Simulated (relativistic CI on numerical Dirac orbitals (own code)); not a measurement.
# Radial parameters of Pu XLV

Calculated at this level of theory: Dirac-Coulomb-Breit CI, separate exchange-only KLI orbitals for each configuration, QED by a radiative potential, unscaled Slater integrals (own radial code, finite nucleus).

Slater integrals F^k, G^k are unscaled and averaged over j, outside the closed core [Ar] 3d10; ζ comes from projecting the Hamiltonian with its Breit term on Σ l·s of the shell.

- 4s²4p⁶4d¹⁰4f⁴: F^2(4f,4f) = 359820, F^4(4f,4f) = 235820, F^6(4f,4f) = 172880, ζ(4f) = 37281 cm⁻¹; <r>(4f) = 0.2951, <r^2>(4f) = 0.09902 (bohr units).
- 4s²4p⁶4d¹⁰4f³5s: F^2(4f,4f) = 362290, F^4(4f,4f) = 237530, F^6(4f,4f) = 174160, ζ(4f) = 37874, G^3(4f,5s) = 46661 cm⁻¹; <r>(4f) = 0.2934, <r^2>(4f) = 0.09784, <r>(5s) = 0.5283, <r^2>(5s) = 0.3118 (bohr units).
- 4s²4p⁵4d¹⁰4f⁵: ζ(4p) = 1.5944e+06, F^2(4f,4f) = 359270, F^4(4f,4f) = 235430, F^6(4f,4f) = 172590, F^2(4p,4f) = 324300, G^2(4p,4f) = 256770, G^4(4p,4f) = 188430, ζ(4f) = 36924 cm⁻¹; <r>(4p) = 0.3121, <r^2>(4p) = 0.1107, <r>(4f) = 0.2955, <r^2>(4f) = 0.09929 (bohr units).

Averages of the first 10 configurations, taken without configuration mixing, which lowers the lowest level and can move excited configurations by several eV; other configurations of the list can lie among them:

```csv
Configuration,Parity,States,Average energy above the lowest level (eV)
4s²4p⁶4d¹⁰4f⁴,even,1001,47.5
4s²4p⁶4d¹⁰4f³5s,odd,728,447.5
4s²4p⁵4d¹⁰4f⁵,even,12012,810.7
4s²4p⁶4d¹⁰4f²5s²,even,91,863.5
4s4p⁶4d¹⁰4f⁵,odd,4004,1182.0
4s²4p⁶4d¹⁰4f²5s5p,odd,1092,1012.9
4s²4p⁶4d¹⁰4f³5d,odd,3640,772.0
4s²4p⁶4d¹⁰4f²5p²,even,1365,1170.5
4s²4p⁶4d⁹4f³5s²,odd,3640,1211.7
4s²4p⁶4d¹⁰4f³6s,odd,728,1090.4
```

The calculation behind this needed 2.6 s (wall time) on one thread (processor not recorded).
